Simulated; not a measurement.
Reactions of `C[SiH2][GeH2][PH2]`.

Computed with an electronic-structure code on PBE0-D4/def2-TZVP structures; ΔE is electronic, products minus reactants. CCSD(T)/CBS is the MP2 limit (def2-TZVPP, def2-QZVPP) plus CCSD(T) − MP2 in def2-TZVPP, frozen cores. This one scheme is used for every species, atoms too. Open shells (•) are unrestricted, without spin–orbit coupling. Spin–orbit coupling would lower the free atoms: a little for C, Si; clearly for Ge. Bonds to Ge, Se are less sure, by a few kJ/mol each and by 10 to 20 or more in all where they break to atoms, as the def2 sets lack core-valence functions. Scalar relativity is left out up to krypton. One conformer a species, not always the lowest.

Question: Order these by ΔE at CCSD(T)/CBS, lowest first. (Best estimate.)
A. `C[SiH2][GeH2][PH2]` → C• + Ge• + 9 H• + P• + Si•
B. `C[SiH2][GeH2][PH2]` → `[CH3][GeH]([SiH3])[PH2]`
C. `C[SiH2][GeH2][PH2]` + `SC=[Se]` → `PSC=[Se]` + `C[SiH2][GeH3]`
D. `C[SiH2][GeH2][PH2]` → `[GeH2]` + `C[SiH2]P`
E. `C[SiH2][GeH2][PH2]` + `[SH][GeH3]` → `[PH2][GeH2][SH]` + `C[SiH2][GeH3]`
F. `C[SiH2][GeH2][PH2]` + H₂S → `C[SiH2][GeH2][SH]` + PH₃
G. `C[SiH2][GeH2][PH2]` + `C[SiH2]O` → `C[SiH2]OP` + `C[SiH2][GeH3]`

Answer: F (-19.8 kJ/mol), E (-2.2 kJ/mol), B (+7.8 kJ/mol), C (+21.1 kJ/mol), G (+39.2 kJ/mol), D (+193.1 kJ/mol), A (+3983.3 kJ/mol).

Largest T1 diagnostic: 0.017, for `SC=[Se]`.

Wall times of runs on species here (3 to 13 atoms): PBE0-D4/def2-TZVPP single point (14 runs), 0.25 to 17 s each; PBE0-D4/def2-TZVP vibrational analysis (10 runs), 2.9 s to 3.2 min each. They ran on 2 to 4 threads of various AMD EPYC and Arm Neoverse processors (where recorded). Some hosts were shared, and the program was a development build.
